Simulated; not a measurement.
Species: the mendelevium ion Md13+. Configuration: [Hg] 5f6 6p2. Method: non-relativistic Kohn-Sham, TPSS, spin-polarised, spherical densities, point nucleus; open shells are filled with parallel spins first (spin-orbit coupling, left out, can overturn this in heavy ions); meta-GGA in the generalised Kohn-Sham scheme; relativity is left out, which matters for an element this heavy; computed with a radial shooting solver on a logarithmic mesh with Libxc functionals.

Unscreened Slater integrals over Kohn-Sham orbitals (eV). They are taken over the spin-up orbitals.

integral,value
"F0(6p,6p)",18.780
"F2(6p,6p)",10.404
"F0(6p,6s)",19.241
"G1(6p,6s)",13.470
"F0(6p,5f)",21.814
"F2(6p,5f)",8.9488
"G2(6p,5f)",3.6403
"G4(6p,5f)",3.1172
"F0(6p,5d)",22.471
"F2(6p,5d)",8.0904
"G1(6p,5d)",2.1021
"G3(6p,5d)",2.1789
"F0(6s,6s)",19.756
"F0(6s,5f)",22.669
"G3(6s,5f)",3.9654
"F0(6s,5d)",23.402
"G2(6s,5d)",2.5964
"F0(5f,5f)",29.809
"F2(5f,5f)",15.483
"F4(5f,5f)",10.415
"F6(5f,5f)",7.7744
"F0(5f,5d)",31.870
"F2(5f,5d)",16.472
"F4(5f,5d)",11.097
"G1(5f,5d)",20.457
"G3(5f,5d)",12.961
"G5(5f,5d)",9.3762
"F0(5d,5d)",34.499
"F2(5d,5d)",18.379
"F4(5d,5d)",12.633

Derived for the open shells (J is the average intra-shell exchange parameter used in DFT+U). 5f: F4/F2 = 0.673, F6/F2 = 0.502, J = (286 F2 + 195 F4 + 250 F6)/6435 = 1.306 eV. 6p: J = F2/5 = 2.081 eV.

The calculation behind this needed 0.28 s of wall time on one thread (processor not recorded).
